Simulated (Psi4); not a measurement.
The Psi4 input:
```
memory 2 GB

molecule {
-1 1
  Cl    0.00000000    0.00000000    0.00000000
}

set basis aug-cc-pvdz

energy('m06-2x')
print_variables()
```

Question: What does this run give for the number of basis functions, total energy?

Answer: 
| Item | Result |
|---|---|
| number of basis functions | 27 |
| total energy | -460.2574 Eh |
